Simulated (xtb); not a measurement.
xtb was given this input:
```
$ xtb mol.xyz --gfn 2 --chrg -1 --vomega --json

# file mol.xyz
12

C      1.49656741     0.65737839     0.26214339
C      0.61023870    -0.58556102    -0.14877803
N     -0.64451027    -0.33232334    -0.69933552
C     -1.56765804     0.11016629     0.25612511
H      2.47787477     0.33959741     0.62663103
H      1.62968732     1.30947445    -0.59978361
H      0.99771043     1.22067626     1.04843187
H      1.20936784    -1.15145308    -0.88689697
H      0.58127136    -1.22689797     0.80281889
H     -1.41794612     1.16460312     0.67191495
H     -1.62321626    -0.53509755     1.19684204
H     -2.57806597     0.11345894    -0.18155247
```

What does this run give for the vertical ionisation energy (with the method's empirical shift)?


```
Property                                                            Value
--------------------------------------------------------------  ---------
vertical ionisation energy (with the method's empirical shift)    0.62 eV
```
